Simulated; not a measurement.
W(CH)Cl3 (CHCl3W). The state is a singlet with charge 0. Geometry PBE-D4/def2-SVP; atoms count from 1.

```tsv
atom	x (Å)	y (Å)	z (Å)
W1	-0.4324	0.2050	0.1283
C2	1.0975	-0.5203	-0.3256
H3	2.0580	-0.9757	-0.6104
Cl4	-0.2094	0.5910	2.3665
Cl5	-1.9723	-1.3917	-0.4078
Cl6	-0.5415	2.0917	-1.1511
```

In the def2 sets W takes a core potential; there is no spin–orbit coupling. The restricted singlet is unstable towards broken spin symmetry in Hartree–Fock (as tested in another run); at PBE0-D4/def2-TZVP this wasn't settled.

Estimate the Mulliken populations from the PBE0/def2-TZVP orbitals of the program.


```
atom  charge (e)  d electrons
  W1        0.89         4.11
  C2       -0.20            –
  H3        0.18            –
 Cl4       -0.29            –
 Cl5       -0.29            –
 Cl6       -0.29            –
```
Mulliken values and Mayer orders depend strongly on the basis.

And the Mayer bond orders between bonded heavy atoms (over 0.3)?

W1–C2 2.71 (1.75 Å); W1–Cl4 1.12 (2.28 Å); W1–Cl5 1.12 (2.28 Å); W1–Cl6 1.12 (2.28 Å).
